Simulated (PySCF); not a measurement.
**NMR data sheet: C$_{5}$H$_{9}$NOSi**

| Property | Result |
| --- | --- |
| Formula | C5H9NOSi |
| SMILES | C#C/C(=N\[SiH3])[C@@H](C)O |
| Point group of the computed structure | C1 |
| Degrees of unsaturation | 3 |
| Carbon signals | 5 |
| Proton signals | 5 |

Molfile (atoms numbered from 1):
```
C5H9NOSi
     RDKit          3D

 17 16  0  0  0  0  0  0  0  0999 V2000
    0.9949   -2.1167   -1.1992 C   0  0  0  0  0  0  0  0  0  0  0  0
    0.4631   -1.1624   -0.6987 C   0  0  0  0  0  0  0  0  0  0  0  0
   -0.1305   -0.0041   -0.1288 C   0  0  0  0  0  0  0  0  0  0  0  0
    0.3430    1.1638   -0.1824 N   0  0  0  0  0  0  0  0  0  0  0  0
    1.7430    1.8890   -0.8625 Si  0  0  0  0  0  4  0  0  0  0  0  0
   -1.4219   -0.2238    0.6361 C   0  0  1  0  0  0  0  0  0  0  0  0
   -1.1127   -1.0650    1.8860 C   0  0  0  0  0  0  0  0  0  0  0  0
   -2.0078    1.0003    0.9740 O   0  0  0  0  0  0  0  0  0  0  0  0
    1.4510   -2.9583   -1.6314 H   0  0  0  0  0  0  0  0  0  0  0  0
    2.4144    2.4487    0.3095 H   0  0  0  0  0  0  0  0  0  0  0  0
    2.6518    1.0128   -1.6070 H   0  0  0  0  0  0  0  0  0  0  0  0
    1.1789    2.9162   -1.7343 H   0  0  0  0  0  0  0  0  0  0  0  0
   -2.1282   -0.7788    0.0009 H   0  0  0  0  0  0  0  0  0  0  0  0
   -0.7125   -2.0342    1.5997 H   0  0  0  0  0  0  0  0  0  0  0  0
   -2.0278   -1.2040    2.4550 H   0  0  0  0  0  0  0  0  0  0  0  0
   -0.3887   -0.5462    2.5108 H   0  0  0  0  0  0  0  0  0  0  0  0
   -1.3168    1.6746    0.8558 H   0  0  0  0  0  0  0  0  0  0  0  0
  1  2  3  0
  2  3  1  0
  3  4  2  0
  4  5  1  0
  3  6  1  0
  6  7  1  0
  6  8  1  0
  1  9  1  0
  5 10  1  0
  5 11  1  0
  5 12  1  0
  6 13  1  6
  7 14  1  0
  7 15  1  0
  7 16  1  0
  8 17  1  0
M  END
```

One computed conformer, in vacuum, rapidly exchanging positions averaged, relativity neglected. GFN2-xTB structure; GIAO PBE0/pcSseg-1 shieldings; PySCF 2.14.

References, each an isolated molecule treated in the same way: ¹H (31.72 ppm) and ¹³C (186.93 ppm) and ²⁹Si (349.16 ppm) vs TMS; ¹⁵N (267.73 ppm) vs NH3; ¹⁷O (336.08 ppm) vs H2O.

```tsv
carbon	δC, type	δH (multiplicity)	HMBC from (2–3 bonds)	span of the C tensor (ppm)
C1	96.2, CH	3.24 (s)	–	157
C2	80.7, C	–	H13, H9	293
C3	176.5, C	–	H10/H11/H12, H13, H9, H14/H15/H16	208
C6	78.1, CH	4.52 (q)	H14/H15/H16	59
C7	26.0, CH3	1.37 (d)	H13	43
```

Other nuclei:
| atoms | nucleus | environment | δ (ppm) | σ (ppm) |
| --- | --- | --- | --- | --- |
| H10/H11/H12 | ¹H | hydrogen on a silicon bonded to N | 5.09 | 26.63 |
| H17 | ¹H | hydrogen on an alcohol oxygen | 3.92 | 27.79 |
| Si5 | ²⁹Si | silicon bonded to N, 3 H | -60.8 | 410.0 |
| N4 | ¹⁵N | imine nitrogen | 351.1 | -83.4 |
| O8 | ¹⁷O | alcohol oxygen | 43.1 | 292.9 |

Carbon types of the structure: 2 × C, 2 × CH, 1 × CH3, leaving 4 H on heteroatoms. δC 176.5: C=N carbon. δC 96.2: terminal alkyne carbon; the triple bond shields along its axis, which puts it between sp3 and sp2 carbons. δC 80.7: alkyne carbon; the triple bond shields along its axis, which puts it between sp3 and sp2 carbons. δC 78.1: sp3 CH bonded to O; deshielded by the electronegative neighbour. δH 4.52: hydrogen on an sp3 CH bonded to O; its carbon carries O, which withdraws density.

The OH or NH signal is concentration- and solvent-dependent in practice; the value given is the gas-phase one. Shifts are as computed. Against solution values, carbons near 30 ppm lie about +3 ppm off and those near 130 ppm about +5 ppm. Of 1309 compounds with measured shifts, 239 miss one by over three times the rms of a fit or turn the order of signals round; such compounds aren't used in these exercises. Experimental scales use liquid or dissolved standards, which lie at an offset from isolated NH3 (liquid NH3: subtract about 20 ppm) and H2O (liquid H2O: subtract about 36 ppm). Unscaled 15N shifts of sp2 nitrogen come out 20 to 40 ppm too high even then. Multiplicities follow the n + 1 count of equivalent neighbours, as no J values were calculated; m marks all less simple cases, F and P coupling included.

Cost: the PBE0/pcSseg-1 NMR shielding run behind this (17 atoms in its input) needed 71 s on one thread of Arm Neoverse N1, with a peak memory of 0.85 GiB. The host was shared, so the time is rough.
